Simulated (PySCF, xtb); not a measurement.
Ga(Cl)2(OH)(OH2) (Cl2GaH3O2), SMILES O.[Cl][Ga]([Cl])[OH] (of its parts, which are bonded in the computed structure), neutral, multiplicity 1.

GFN2-xTB run with xtb at its own geometry gives an orbital gap of 5.11 eV and a dipole moment of 3.89 D.

The structure is a stationary point at B3LYP-D3(BJ)/def2-SVP. The structure was generated by enumeration; whether it is a known compound was not checked. Other conformers were not sampled.

Problem. What does ωB97X/def2-TZVP (PySCF) give? (An estimate is asked for; the answer gives what the named calculation found.)

Solution. gap 12.40 eV (levels -11.22 and 1.18 eV), dipole 3.53 D.
